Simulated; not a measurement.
Neutral phosphorus, configuration [Ne] 3s2 3p2 4p1 (not the ground configuration). All-electron calculation, scalar-relativistic Kohn-Sham, BLYP, spin-polarised, spherical densities, point nucleus; open shells are filled with parallel spins first. Program: a radial shooting solver on a logarithmic mesh with Libxc functionals.

Unscreened Slater integrals over Kohn-Sham orbitals (hartree). They are taken over the spin-up orbitals. Empty in this configuration: 4s.

integral       value
F0(4p,4p)    0.11372
F2(4p,4p)   0.061295
F0(4p,3p)    0.14719
F2(4p,3p)   0.024672
G0(4p,3p)  0.0061144
G2(4p,3p)  0.0070352
F0(4p,3s)    0.14876
G1(4p,3s)  0.0086576
F0(4p,2p)    0.15603
F2(4p,2p)  0.0060392
G0(4p,2p)  0.0022575
G2(4p,2p)  0.0022601
F0(4p,4s)    0.12692
G1(4p,4s)   0.076801
F0(3p,3p)    0.42453
F2(3p,3p)    0.21419
F0(3p,3s)    0.45657
G1(3p,3s)    0.29998
F0(3p,2p)    0.58046
F2(3p,2p)   0.091619
G0(3p,2p)   0.037084
G2(3p,2p)   0.036289
F0(3p,4s)    0.19093
G1(3p,4s)   0.014227
F0(3s,3s)    0.49706
F0(3s,2p)    0.66153
G1(3s,2p)   0.047516
F0(3s,4s)    0.19370
G0(3s,4s)  0.0085206
F0(2p,2p)     1.8951
F2(2p,2p)    0.87221
F0(2p,4s)    0.20653
G1(2p,4s)  0.0039755
F0(4s,4s)    0.14905

Derived for the open shells (J is the average intra-shell exchange parameter used in DFT+U). 3p: J = F2/5 = 0.04284 hartree; in LS coupling 1D lies 6 F2/25 = 0.05141 hartree above 3P. 4p: J = F2/5 = 0.01226 hartree.

The calculation behind this took 0.15 s of wall time on one thread (processor not recorded).
